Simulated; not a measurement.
Computed with an electronic-structure code on PBE0-D4/def2-TZVP structures; ΔE is electronic, products minus reactants. CCSD(T)/CBS is the MP2 limit (def2-TZVPP, def2-QZVPP) plus CCSD(T) − MP2 in def2-TZVPP, frozen cores. This one scheme is used for every species. Functionals use def2-TZVPP. HSE06 is defined as in plane-wave codes. One conformer a species, not always the lowest.

Consider the formal exchange of groups at a B–F bond: `FB1CN1` + `[SiH3]Cl` → `Cl[SiH2]B1CN1` + H–F.

```tsv
level	ΔE (kJ/mol)	difference from CCSD(T)/CBS
B97M-V	121.7	16.4
PBE0-D4	104.7	-0.6
r2SCAN0-D4	115.4	10.1
HSE06-D4	104.7	-0.6
B2PLYP	120.1	14.8
PBE	107.0	1.7
BLYP	123.6	18.3
r2SCANh	117.0	11.7
r2SCAN0	117.4	12.1
MP2/def2-QZVPP	107.1	1.8
CCSD(T)/CBS	105.3	0
```

(1) What do rigid-rotor, harmonic-oscillator terms from PBE0-D4/def2-TZVP frequencies (298.15 K, 1 bar) make of the CCSD(T)/CBS value? (Estimate.)

Largest T1 diagnostic among the species: 0.013.

## Answers

(1) The program gave: ΔZPE = +0.5 kJ/mol, ΔH = +109.7 kJ/mol, ΔS = -3 J/(mol·K), ΔG = +110.6 kJ/mol. Modes under 50 cm⁻¹ make the entropy rough.

From BLYP to BHLYP (50 % exact exchange), in def2-TZVPP and without D4, ΔE moves by +6.6 kJ/mol. In def2-TZVPP, CCSD(T) changes the Hartree–Fock value by −32.2 kJ/mol (the triples alone add −4.4 kJ/mol) and MP2 changes it by −32.6 kJ/mol.

CCSD(T)/CBS has its own doubt, a few kJ/mol and more with outer-core shells, so smaller differences from it don't rank the levels.

Wall-clock times of runs on species here (2 to 10 atoms): HSE06-D4/def2-TZVPP single point, 1.3 s on 2 threads; PBE0-D4/def2-TZVP vibrational analysis (4 runs), 1.2 s to 2.3 min each on 2 to 4 threads. The processor was Arm Neoverse V2 (where recorded). Some hosts were shared, so the times are rough. The program was a development build.
